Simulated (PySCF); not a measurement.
## Group charges in `N#C[N-]S(=O)(=O)C(F)(F)F`

Compound: C₂F₃N₂O₂S (charge -1).
SMILES with atom numbers: `[N:1]#[C:2][N-:3][S:4](=[O:5])(=[O:6])[C:7]([F:8])([F:9])[F:10]`

Structure used (GFN2-xTB), in Å, numbered top down from 1:
```
atom  x, y, z in Å
N1     2.9791   -1.1613   -0.0337
C2     2.1213   -0.4634    0.3016
N3     1.2212    0.2953    0.8220
S4     0.0655    0.9428    0.0030
O5     0.3178    1.2475   -1.3824
O6    -0.6104    1.9382    0.7880
C7    -1.2553   -0.4311   -0.1080
F8    -1.5986   -0.9040    1.1005
F9    -0.8505   -1.4830   -0.8344
F10   -2.3813    0.0237   -0.6791
```

Atomic charges (e) from the PBE0/pcSseg-1 density (PySCF):

```csv
atom,Mulliken,IAO,Hirshfeld,ESP-fitted
N1,-0.4171,-0.4476,-0.3735,-0.7218
C2,+0.2990,+0.2179,+0.0490,+0.6715
N3,-0.6406,-0.7602,-0.2737,-0.7120
S4,+1.0765,+2.1049,+0.4507,+1.0828
O5,-0.5541,-0.9073,-0.3599,-0.5579
O6,-0.5642,-0.9101,-0.3639,-0.5517
C7,+0.6199,+0.5533,+0.2081,+0.1395
F8,-0.2742,-0.2839,-0.1140,-0.1161
F9,-0.2692,-0.2824,-0.1092,-0.1175
F10,-0.2760,-0.2847,-0.1135,-0.1169
```

Q: Cut each of the bonds C2–N3, N3–S4 and C7–S4 in turn and sum the charges on the side of the atom named first.

A: In e; the other side holds the total charge, -1, less this:

| bond cut | piece | atoms | Mulliken | IAO | Hirshfeld | ESP-fitted |
| --- | --- | --- | --- | --- | --- | --- |
| C2–N3 | CN | 2 | -0.118 | -0.230 | -0.325 | -0.050 |
| N3–S4 | CN2 | 3 | -0.759 | -0.990 | -0.598 | -0.762 |
| C7–S4 | CF3 | 4 | -0.200 | -0.298 | -0.129 | -0.211 |

Extremes among these pieces. Mulliken: lowest CN2 at N3, highest CN at C2; IAO: lowest CN2 at N3, highest CN at C2; Hirshfeld: lowest CN2 at N3, highest CF3 at C7; ESP-fitted: lowest CN2 at N3, highest CN at C2.

Q: Do the schemes agree better on the pieces than on the single atoms at the cuts?

A: The spread between schemes averages 0.278 e for the pieces and 0.530 e for the atoms named first; it is smaller for the piece at 3 of the 3 cuts. On average they agree better on the pieces.

Geometry: GFN2-xTB, one conformer, isolated ion. The pcSseg-1 basis has no diffuse functions, a weakness for an anion.

Cost: the PBE0/pcSseg-1 NMR shielding run behind this (10 atoms in its input) took 38 s on one thread of Arm Neoverse N1, with a peak memory of 0.86 GiB. The host was shared with other jobs, which can slow a run.
